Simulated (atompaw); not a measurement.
**Cutoff test, dysprosium (Dy), PAW (atompaw)**

Dy, PAW, made with atompaw 4.2.0.5 (PBE, non-relativistic). Core [Kr] 4d10, reference 4f10 5s2 5p6 5d0 6s2 6p0. Waves: 5s (bound): rc 2.35 bohr; 6s (bound): rc 3.00 bohr; 5p (bound): rc 2.85 bohr; 6p (bound, empty): rc 3.00 bohr; 5d (bound, empty): rc 3.00 bohr; 5d channel at 1.15 Ry: rc 3.00 bohr; 4f (bound): rc 1.45 bohr; 4f channel at 1 Ry: rc 1.45 bohr. Local part: troulliermartins scheme with l = 4 at 0 Ry, radius 2.05 bohr. Core correction: smooth core density matched at 1.75 bohr. Augmentation charge: besselshape compensation charge, radius 2.85 bohr; PAW radius 3.00 bohr; waves and projectors: custom polynom vanderbiltortho.

The pseudo-atom Hamiltonian at the reference potential is diagonalised in spherical Bessel functions j_l(qr) that vanish at 20 bohr, with q² up to the cutoff. All-electron valence levels (Ry): 5s -3.0881, 6s -0.2568, 5p -1.7977, 6p -0.0980, 5d -0.1378, 4f -0.5136.

Question: How do the lowest levels (Ry) of each channel move with the cutoff, and are there ghosts?

Answer:

```json
{"cutoff (Ry)": "8", "s #1": "-3.0844", "s #2": "-0.2567", "p #1": "-1.7938", "p #2": "-0.0978", "p #3": "0.0431", "d #1": "-0.1351", "d #2": "0.0432", "f #1": "0.0896", "Σ f·Δε (mRy)": "6063.2"}
{"cutoff (Ry)": "12", "s #1": "-3.0876", "s #2": "-0.2568", "p #1": "-1.7968", "p #2": "-0.0979", "p #3": "0.0430", "d #1": "-0.1373", "d #2": "0.0430", "f #1": "0.0896", "Σ f·Δε (mRy)": "6038.7"}
{"cutoff (Ry)": "21", "s #1": "-3.0880", "s #2": "-0.2568", "p #1": "-1.7976", "p #2": "-0.0979", "p #3": "0.0430", "d #1": "-0.1377", "d #2": "0.0429", "f #1": "0.0896", "Σ f·Δε (mRy)": "6032.7"}
{"cutoff (Ry)": "30", "s #1": "-3.0881", "s #2": "-0.2568", "p #1": "-1.7976", "p #2": "-0.0980", "p #3": "0.0430", "d #1": "-0.1378", "d #2": "0.0429", "f #1": "0.0893", "Σ f·Δε (mRy)": "6029.6"}
{"cutoff (Ry)": "40", "s #1": "-3.0881", "s #2": "-0.2568", "p #1": "-1.7976", "p #2": "-0.0980", "p #3": "0.0430", "d #1": "-0.1378", "d #2": "0.0429", "f #1": "-0.3925", "Σ f·Δε (mRy)": "1211.2"}
{"cutoff (Ry)": "50", "s #1": "-3.0881", "s #2": "-0.2568", "p #1": "-1.7977", "p #2": "-0.0980", "p #3": "0.0430", "d #1": "-0.1378", "d #2": "0.0429", "f #1": "-0.5002", "Σ f·Δε (mRy)": "134.0"}
{"cutoff (Ry)": "70", "s #1": "-3.0881", "s #2": "-0.2568", "p #1": "-1.7977", "p #2": "-0.0980", "p #3": "0.0430", "d #1": "-0.1378", "d #2": "0.0429", "f #1": "-0.5093", "Σ f·Δε (mRy)": "43.3"}
{"cutoff (Ry)": "90", "s #1": "-3.0881", "s #2": "-0.2568", "p #1": "-1.7977", "p #2": "-0.0980", "p #3": "0.0430", "d #1": "-0.1378", "d #2": "0.0429", "f #1": "-0.5124", "Σ f·Δε (mRy)": "11.8"}
{"cutoff (Ry)": "110", "s #1": "-3.0881", "s #2": "-0.2568", "p #1": "-1.7977", "p #2": "-0.0980", "p #3": "0.0430", "d #1": "-0.1378", "d #2": "0.0429", "f #1": "-0.5133", "Σ f·Δε (mRy)": "3.4"}
{"cutoff (Ry)": "160", "s #1": "-3.0881", "s #2": "-0.2568", "p #1": "-1.7977", "p #2": "-0.0980", "p #3": "0.0430", "d #1": "-0.1378", "d #2": "0.0429", "f #1": "-0.5135", "Σ f·Δε (mRy)": "0.5"}
{"cutoff (Ry)": "200", "s #1": "-3.0881", "s #2": "-0.2568", "p #1": "-1.7977", "p #2": "-0.0980", "p #3": "0.0430", "d #1": "-0.1378", "d #2": "0.0429", "f #1": "-0.5136", "Σ f·Δε (mRy)": "0.2"}
{"cutoff (Ry)": "400", "s #1": "-3.0881", "s #2": "-0.2568", "p #1": "-1.7977", "p #2": "-0.0980", "p #3": "0.0430", "d #1": "-0.1378", "d #2": "0.0429", "f #1": "-0.5136", "Σ f·Δε (mRy)": "0.0"}
```

Result: no extra level below or beside the all-electron valence levels (s, p, d, f tested); 10 mRy is reached at 100 Ry and 1 mRy at 160 Ry.

The atompaw run behind this took 1.2 s of wall time on one thread (processor not recorded).
